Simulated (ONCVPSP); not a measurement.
## Building the ONCV potential for Pm (Wu-Cohen, scalar-relativistic).

Pm, optimised norm-conserving Vanderbilt (ONCV), made with ONCVPSP 4.0.1 (Wu-Cohen, scalar-relativistic). Core [Kr] 4d10, reference 4f5 5s2 5p6 5d0.5 6s1.5. Waves: 5s+6s: rc 2.40 bohr, ncon 3, nbas 8, qcut 6.6 1/bohr, 2 projectors; 5p: rc 1.90 bohr, ncon 4, nbas 7, qcut 3.8 1/bohr, 2 projectors, debl 1.1 Ha; 5d: rc 3.10 bohr, ncon 4, nbas 8, qcut 5.4 1/bohr, 1 projector; 4f: rc 1.45 bohr, ncon 5, nbas 9, qcut 11.8 1/bohr, 2 projectors, debl 2 Ha. Local part: polynomial inside 0.95 bohr (lpopt 5, dvloc0 0 Ha). Core correction: Teter function, fcfact 6, rcfact 1.05.

All-electron outer shells of the reference configuration (Wu-Cohen, scalar-relativistic, ld1.x):

```
shell  level (eV)  outermost node (bohr)  outermost maximum (bohr)
   4d     -122.10                   0.29                      0.60
   5s      -41.24                   0.70                      1.29
   5p      -22.07                   0.75                      1.46
   6s       -3.33                   1.74                      3.77
   4f       -1.58                      –                      0.64
   5d       -1.46                   0.86                      2.23
```

Task: Does the generator finish with these settings?

Result: No. ONCVPSP 4.0.1 stopped with "sratom123: lschfb convergence ERROR n,l,iter= 4 3 4": the all-electron bound-state solver failed for one shell.

The ONCVPSP run behind this lasted 0.09 s of wall time on one thread (processor not recorded). Launch command: `oncvpsp.x < Pm.dat > Pm.out`.
